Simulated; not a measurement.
Born–Oppenheimer molecular dynamics of CH10ClNOSi (15 atoms, charge 0, multiplicity 1). It starts from a rough guess of a transition structure, not a stationary point.

Theory: UKS CAM-B3LYP/STO-3G.

| Property | Result |
| --- | --- |
| ensemble | NVE (velocity Verlet) |
| time step | 0.5 fs |
| steps asked | 150 |
| starting velocities drawn for | 300 K |
| seed | 17348 |

First frame:

```xyz
15
Properties=species:S:1:pos:R:3
Si -0.534 0.046 -1.238
Cl 0.322 -2.005 -0.108
H -1.286 1.228 -1.751
H -1.293 -1.024 -1.878
C 1.282 0.507 -1.507
H -0.311 0.042 1.710
N -1.010 0.642 0.740
H 0.618 -1.427 1.518
O 0.363 -0.687 2.517
H 1.836 0.557 -0.575
H 1.364 1.467 -2.006
H 1.771 -0.231 -2.134
H -1.989 0.454 0.892
H -0.864 1.639 0.803
H -0.269 -1.208 3.018
```

(1) How far do the bonds stretch over the last three quarters of this one trajectory? (Pairs bonded in most of those frames.)

## Answers

(1) 
```
  bond  mean (Å)  spread (Å)  shortest  longest
Si1–H3     1.452       0.029      1.40     1.50
Si1–H4     1.441       0.021      1.41     1.47
Si1–C5     1.879       0.028      1.84     1.93
Si1–N7     1.865       0.062      1.76     1.95
C5–H10     1.096       0.011      1.08     1.12
C5–H11     1.097       0.009      1.08     1.11
C5–H12     1.094       0.011      1.08     1.11
 H6–O9     1.189       0.107      1.05     1.46
N7–H13     1.051       0.019      1.01     1.08
N7–H14     1.054       0.037      1.00     1.11
 H8–O9     1.163       0.122      0.94     1.43
O9–H15     1.025       0.050      0.94     1.10
```

Pairs bonded in part of these frames only: Si1–Cl2 52 %, Cl2–H8 54 %, H6–N7 39 %, H6–O9 72 %, H8–O9 69 %.

Mean temperature of the second half: 647 K. The conserved energy stayed within 0.91 meV per atom of its start (net change -0.62 meV per atom), so the integration is sound. The kinetic energy rose, since the run started high on the potential surface and went downhill. It ends in pieces (CH7NSi + ClH3O), so much of that is their flight and rotation, not heat. A run of 0.075 ps of so small a system gives no equilibrium averages. The orbitals were unrestricted but ended closed-shell. Limits of this set-up: minimal basis.

Time of the run: 14 min on 1 thread of Arm Neoverse V1, with other jobs on the host, peak memory 0.19 GiB.
